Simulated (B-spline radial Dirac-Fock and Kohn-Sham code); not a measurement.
# Core and valence levels of Po²⁶⁺

System: Po²⁶⁺ in the configuration 1s2 2s2 2p6 3s2 3p6 3d10 4s2 4p6 4d10 4f12; nuclear rms radius 5.5628 fm (A = 209).

Input file task.json (cfg lists n, l and occupation; rrms is the nuclear radius in fm):

```json
{"items": [{
  "Z": 84,
  "q": 26,
  "cfg": [[1, 0, 2], [2, 0, 2], [2, 1, 6], [3, 0, 2], [3, 1, 6], [3, 2, 10], [4, 0, 2], [4, 1, 6], [4, 2, 10], [4, 3, 12]],
  "A": 209,
  "rrms": 5.5628,
  "do": ["binding"]
}]}
```

Launch: `python xray_run.py task.json out`

The computed values come from a radial atomic solver: Dirac-Fock ΔSCF + Breit + QED. The model has no electron correlation. Energies are counted from the vacuum level.

All terms are in eV, carry their sign (relaxation lowers the binding energy) and add up to the binding energy; ⟨r⟩ is the mean radius of the orbital in the initial state.

| subshell | −ε (Koopmans) | relaxation | Breit | self-energy | vacuum polarisation | binding energy | ⟨r⟩ (bohr) |
| --- | --- | --- | --- | --- | --- | --- | --- |
| K | 94492.7 | -81.36 | -350.35 | -238.47 | 52.57 | 93875.1 | 0.016 |
| L1 | 17816.4 | -43.38 | -41.74 | -36.83 | 7.71 | 17702.1 | 0.065 |
| L2 | 17126.8 | -48.41 | -68.94 | -1.81 | 0.62 | 17008.3 | 0.053 |
| L3 | 14665.3 | -44.00 | -39.35 | -3.20 | -0.24 | 14578.5 | 0.062 |
| M1 | 4946.4 | -19.38 | -8.21 | -8.66 | 1.78 | 4911.9 | 0.168 |
| M2 | 4636.5 | -20.61 | -13.79 | -0.66 | 0.16 | 4601.6 | 0.158 |
| M3 | 4075.1 | -18.37 | -7.41 | -0.86 | -0.07 | 4048.4 | 0.175 |
| M4 | 3575.9 | -21.38 | -6.26 | 0.54 | -0.07 | 3548.7 | 0.152 |
| M5 | 3458.2 | -20.60 | -4.18 | 0.22 | -0.07 | 3433.6 | 0.157 |
| N1 | 1718.1 | -4.33 | -2.08 | -2.31 | 0.48 | 1709.9 | 0.366 |
| N2 | 1581.3 | -4.41 | -3.40 | -0.17 | 0.04 | 1573.4 | 0.365 |
| N3 | 1435.2 | -3.55 | -1.72 | -0.22 | -0.02 | 1429.7 | 0.396 |
| N4 | 1212.3 | -3.73 | -1.26 | 0.12 | -0.02 | 1207.5 | 0.394 |
| N5 | 1184.2 | -3.45 | -0.76 | 0.05 | -0.02 | 1180.0 | 0.404 |
| N6,7 | 894.0 | -3.84 | -0.11 | 0.08 | -0.01 | 890.2 | 0.397 |

For the deepest level, K (1s), the Breit terms make up -0.373 % of the binding energy, QED -0.198 % and orbital relaxation -0.087 %.

Spin-orbit splittings: 2p 2429.8 eV, 3p 553.3 eV, 3d 115.1 eV, 4p 143.7 eV, 4d 27.44 eV.

Going to the tabulated ground configuration of the next ion removes an electron from N6,7 (4f), computed at 890.2 eV. NIST lists 870 ± 40 eV as the ionisation energy of this species (theoretical), -20.15 eV from the computed value, within the stated uncertainty.
